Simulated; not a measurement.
Geometry optimisation, RKS BHLYP/def2-SVP.

The input (input.yaml):

```yaml
crystal:
  periodic: [false, false, false]
  atoms:
    - { symbol: "N", position_ang: [-1.0662, 1.8588, 1.0445] }
    - { symbol: B, position_ang: [-0.9038, 0.3982, 1.1499] }
    - { symbol: O, position_ang: [-0.8705, -0.44, -0.071] }
    - { symbol: C, position_ang: [0.5817, -0.5454, -0.4664] }
    - { symbol: "N", position_ang: [0.5742, -1.3979, -1.6734] }
    - { symbol: H, position_ang: [-1.02073, 2.33257, 1.95743] }
    - { symbol: H, position_ang: [-2.0329, 2.08838, 0.66171] }
    - { symbol: H, position_ang: [-0.7782, -0.0804, 2.2123] }
    - { symbol: H, position_ang: [0.9344, 0.462, -0.6761] }
    - { symbol: H, position_ang: [1.1333, -1.0242, 0.3612] }
    - { symbol: H, position_ang: [1.5652, -1.4614, -1.9222] }
    - { symbol: H, position_ang: [0.2859, -2.3476, -1.3748] }
basis:
  gaussian: { orbitals: def2-SVP }
hamiltonian:
  xc: { name: BHLYP }
relax:
  f_tol: 0.015
  max_steps: 40
```

Run as:

```bash
$ dft run input.yaml --threads 2 --pin off --max-ram 3072MiB --backend cpu --events-out ev --progress --plain --runs-dir out
```

Task: Where does it end, and by what steps?

Result: It did not converge within its limit. After 39 steps the energy has fallen by 1.621 eV; O3 moved furthest, 1.52 Å.

```csv
step,energy less start (eV),largest force component (eV/Å),accepted
0,0.0000,3.286,yes
2,-1.0213,1.770,yes
4,-1.3750,0.852,yes
6,-1.5597,0.167,yes
8,-1.2665,2.323,no
10,-1.5929,0.062,yes
12,-1.5967,0.044,yes
14,-1.5988,0.224,no
16,-1.6031,0.034,yes
18,-1.6054,0.098,yes
20,-1.6075,0.098,yes
22,-1.6094,0.062,yes
24,-1.6112,0.097,yes
26,-1.6125,0.083,yes
28,-1.6135,0.104,yes
30,-1.6139,0.152,yes
32,-1.6145,0.058,yes
34,-1.5793,1.477,no
36,-1.6156,0.502,no
38,-1.6207,0.123,yes
39,-1.6209,0.340,yes
```

```xyz
12
Properties=species:S:1:pos:R:3
N -1.592 1.621 1.182
B -0.718 0.563 0.931
O 0.178 0.660 -0.085
C 0.974 -0.436 -0.448
N 0.249 -1.447 -1.143
H -2.251 1.617 1.937
H -1.632 2.435 0.594
H -0.727 -0.399 1.660
H 1.774 -0.028 -1.072
H 1.434 -0.854 0.455
H 0.480 -1.540 -2.124
H 0.234 -2.347 -0.685
```

Time of the run: 110 s on 2 threads of Arm Neoverse V1, with other jobs on the host, peak memory 0.22 GiB.
